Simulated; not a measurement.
`CN([SiH2]F)[SiH2]Cl` + `N[SiH2]CCl` → `CN[SiH2]CCl` + `F[SiH2]N[SiH2]Cl`  (substitution at a C–N bond)

Program: an electronic-structure code. Geometries: PBE0-D4/def2-TZVP. ΔE: electronic, gas phase. CCSD(T)/CBS adds triple-zeta CCSD(T) − MP2 to the extrapolated MP2 energy (def2 sets, frozen cores). DFT in def2-TZVPP. One conformer a species, not always the lowest.

Is it downhill or uphill in electronic energy at CCSD(T)/CBS, and by how much? (Estimate.)

Computed: Nearly level: ΔE = 0.00 eV.

What do these levels give: ωB97X-V, r2SCAN, HF/def2-TZVPP, MP2/def2-TZVPP, MP2/def2-QZVPP, MP2/CBS(def2)? (An estimate is asked.)

The program gave: ωB97X-V -0.01, r2SCAN -0.01, HF/def2-TZVPP -0.09, MP2/def2-TZVPP 0.02, MP2/def2-QZVPP 0.02, MP2/CBS(def2) 0.02 eV.

Largest T1 diagnostic among the species: 0.011.

The D4 term adds +0.04 eV with B3LYP and +0.02 eV with PBE0; it sums over pairs of atoms, weighted by their polarisabilities, and B3LYP, whose exchange is more repulsive, gets the larger term. In def2-TZVPP, CCSD(T) changes the Hartree–Fock value by +0.09 eV (the triples alone add +0.02 eV) and MP2 changes it by +0.10 eV.

B3LYP here is the variant with VWN-RPA as its local correlation; programs differ in this.

Wall-clock times of runs on species here: PBE0-D4/def2-TZVP vibrational analysis (2 runs), 98 s to 1.9 min each. They ran on 2 to 4 threads of Intel Xeon 6975P-C (where recorded). Some shared hosts; development build.
